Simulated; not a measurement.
Correlation energies from several functionals, in hartree. Species: Ra+ [Rn] 7s1; Fr [Rn] 7s1. All-electron calculation, non-relativistic Kohn-Sham, PBE, spin-polarised, spherical densities, point nucleus. Program: a radial shooting solver on a logarithmic mesh with Libxc functionals. Every spin shell is full or empty, so the densities are truly spherical. Functionals are evaluated on that one density, not self-consistently.

| functional | Ra+ | Fr |
|---|---|---|
| PW92 | -9.1478 | -9.0781 |
| VWN5 | -9.1840 | -9.1140 |
| PZ | -9.1586 | -9.0887 |
| Wigner | -4.6795 | -4.6666 |
| Chachiyo | -9.0514 | -8.9815 |
| PBE | -5.4054 | -5.3686 |
| PBEsol | -6.0452 | -6.0040 |
| LYP | -4.7324 | -4.7038 |
| P86 | -6.0784 | -6.0369 |
| PW91 | -5.7973 | -5.7561 |
| AM05 | -8.6323 | -8.5643 |
| TPSS | -5.4012 | -5.3647 |
| revTPSS | -5.4459 | -5.4103 |
| r2SCAN | -5.4600 | -5.4187 |
| B95 | -6.7369 | -6.6749 |

Cost: of two timed runs behind this, the shorter took 0.26 s of wall time and the longer 0.28 s, on one thread (processor not recorded).
